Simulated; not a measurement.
Species: Pr22+. Configuration: [Ar] 3d10 4p6 4d3 (not the ground configuration).

All-electron calculation, scalar-relativistic Kohn-Sham, B86b exchange with PBE correlation, spin-unpolarised, spherical densities, finite nucleus; Fermi nuclear charge, rms radius 4.8919 fm. Program: a radial shooting solver on a logarithmic mesh with Libxc functionals.

Energy parts (eV):
| part | energy |
|---|---|
| total | -245337.08 |
| kinetic | 260858.42 |
| electron-nucleus | -571225.45 |
| Hartree | 70284.09 |
| exchange-correlation | -5254.13 |

Orbitals (lengths in bohr, moments of r in powers of bohr; <r^-3> diverges for s and p1/2; r(max) is where P^2 peaks):
1s: occ. 2; eigenvalue (eV) -42464.17; <1/r> 64.69; <r^2> 0.0007895; r(max) 0.01541
2s: occ. 2; eigenvalue (eV) -7368.325; <1/r> 14.94; <r^2> 0.01251; r(max) 0.08722
2p: occ. 6; eigenvalue (eV) -6661.938; <1/r> 14.12; <r^-3> 8495; <r^2> 0.009987; r(max) 0.07024
3s: occ. 2; eigenvalue (eV) -2067.414; <1/r> 5.475; <r^2> 0.08345; r(max) 0.2481
3p: occ. 6; eigenvalue (eV) -1843.421; <1/r> 5.185; <r^-3> 1746; <r^2> 0.08311; r(max) 0.2427
3d: occ. 10; eigenvalue (eV) -1532.343; <1/r> 4.926; <r^-3> 240.2; <r^2> 0.07003; r(max) 0.1990
4s: occ. 0; eigenvalue (eV) -838.6040; <1/r> 2.480; <r^2> 0.3728; r(max) 0.5556
4p: occ. 6; eigenvalue (eV) -758.6946; <1/r> 2.340; <r^-3> 473.0; <r^2> 0.3998; r(max) 0.5720
4d: occ. 3; eigenvalue (eV) -645.3523; <1/r> 2.166; <r^-3> 60.95; <r^2> 0.4255; r(max) 0.5785
4f: occ. 0; eigenvalue (eV) -524.2311; <1/r> 1.924; <r^-3> 12.23; <r^2> 0.4128; r(max) 0.5194
5p: occ. 0; eigenvalue (eV) -413.5276; <1/r> 1.302; <r^-3> 184.3; <r^2> 1.295; r(max) 1.092
5d: occ. 0; eigenvalue (eV) -364.6127; <1/r> 1.216; <r^-3> 24.36; <r^2> 1.444; r(max) 1.153

The highest occupied level is 4d at -645.35 eV. The configuration is held as typed, so some empty levels lie below it. Summed over all electrons, <r^2> = 5.128 bohr^2, which gives a Langevin (diamagnetic) susceptibility term of -4.06 x 10^-6 cm^3/mol.

Cost: the calculation behind this took 0.09 s on one thread (processor not recorded).
